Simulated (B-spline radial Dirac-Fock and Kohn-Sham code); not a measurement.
**Ionisation of each subshell: Th⁴⁴⁺**

System: thorium as Th⁴⁴⁺ in the configuration [Kr] 4d10; nuclear rms radius 5.7848 fm (A = 232).

These are calculated numbers from a radial finite-basis atomic code; the model is Dirac-Fock ΔSCF + Breit + QED. Correlation and solid-state effects are left out. Energies are counted from the vacuum level.

All terms are in eV, carry their sign (relaxation lowers the binding energy) and add up to the binding energy; ⟨r⟩ is the mean radius of the orbital in the initial state.

| subshell | −ε (Koopmans) | relaxation | Gaunt | retardation | QED | binding energy | ⟨r⟩ (bohr) |
| --- | --- | --- | --- | --- | --- | --- | --- |
| K (1s) | 112395.7 | -73.40 | -493.18 | 47.59 | -236.86 | 111639.8 | 0.014 |
| L1 (2s) | 22604.8 | -32.74 | -60.54 | 4.79 | -38.61 | 22477.7 | 0.058 |
| L2 (2p1/2) | 21824.0 | -38.30 | -101.58 | 10.06 | -2.62 | 21691.6 | 0.048 |
| L3 (2p3/2) | 18388.3 | -32.77 | -65.77 | 15.37 | -4.91 | 18300.2 | 0.057 |
| M1 (3s) | 7191.4 | -10.23 | -12.69 | 1.02 | -9.23 | 7160.3 | 0.151 |
| M2 (3p1/2) | 6841.4 | -11.39 | -20.85 | 1.73 | -0.91 | 6810.0 | 0.142 |
| M3 (3p3/2) | 6033.1 | -9.47 | -13.34 | 3.21 | -1.35 | 6012.2 | 0.159 |
| M4 (3d3/2) | 5483.8 | -11.97 | -9.39 | 0.85 | 0.64 | 5463.9 | 0.137 |
| M5 (3d5/2) | 5319.3 | -11.24 | -6.74 | 0.94 | 0.22 | 5302.5 | 0.143 |
| N1 (4s) | 3102.7 | -1.83 | -3.87 | 0.38 | -2.82 | 3094.6 | 0.312 |
| N2 (4p1/2) | 2943.6 | -1.97 | -6.17 | 0.57 | -0.26 | 2935.8 | 0.309 |
| N3 (4p3/2) | 2695.7 | -1.60 | -3.90 | 1.03 | -0.41 | 2690.8 | 0.335 |
| N4 (4d3/2) | 2442.1 | -1.81 | -2.62 | 0.32 | 0.18 | 2438.2 | 0.325 |
| N5 (4d5/2) | 2392.6 | -1.65 | -1.84 | 0.35 | 0.06 | 2389.5 | 0.333 |

For the deepest level, K (1s), the Breit terms make up -0.399 % of the binding energy, QED -0.212 % and orbital relaxation -0.066 %.

Spin-orbit splittings: 2p 3391.4 eV, 3p 797.8 eV, 3d 161.4 eV, 4p 245.0 eV, 4d 48.62 eV.

Going to the tabulated ground configuration of the next ion removes an electron from N5 (4d5/2), computed at 2389.5 eV. NIST lists 2390 ± 4 eV as the ionisation energy of this species (theoretical), +0.46 eV from the computed value, within the stated uncertainty.
